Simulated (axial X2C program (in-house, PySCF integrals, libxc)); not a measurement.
# Potential curves of DsF⁺, 2c

Computed with an axial X2C code built on PySCF integrals. Two-component (2c) means X2C with spin–orbit coupling and atomic mean-field two-electron Coulomb and Gaunt terms. Basis: Ds dyall-v2z [12s14p11d8f], F dyall-v2z [5s4p1d] (cores contracted in-house); Gaussian nuclei, density fitting, unrestricted open shells. Masses: Ds 281 u (mass number), F 18.998 u.

State: Ω = 4 (⟨Sz⟩ = 1.03, ⟨Lz⟩ = 2.97 at LDA). Energies in cm⁻¹ from the fragments at the same level (Ds+ + F). Fits are polynomials in 1 − R0/R over 0.85 to 1.23 times the lowest point R0.

```csv
R (Å),LDA
1.6069,-19630
1.6808,-27629
1.7362,-30926
1.7916,-32568
1.8470,-32998
1.9116,-32414
1.9763,-31041
2.0594,-28581
2.1610,-25078
2.3087,-19934
```

One determinant describes the state; a PBE0 search over occupations chose it and may have missed a lower one. De is counted from the lowest determinant-based energies of the atoms at the same level, without counterpoise correction. Density functionals use the spin component along the axis (collinear). Other states lie close and PBE0, whose exact exchange favours high spin, may order them wrongly; the determinant shown need not be the ground state. The nearest other 2c determinant of the search, Ω = 1, lies 0.30 eV up at the distance of the search. The functionals have no current-density term, which raises determinants with orbital currents, atoms included. With several unpaired electrons one determinant need not be a pure state. At some level and bond length an empty orbital lies below a filled one.

Question: What are Re, ωe and De at the LDA level?

Answer: At LDA, 2c: Re = 1.843 Å, ωe ≈ 739 cm⁻¹, De = 4.09 eV to Ds+ + F; Be follows as 0.279 cm⁻¹.

The calculation behind this (2 atoms in its input) took 2.3 s of wall time on one thread of Arm Neoverse V2. The host was shared, so the time is rough.
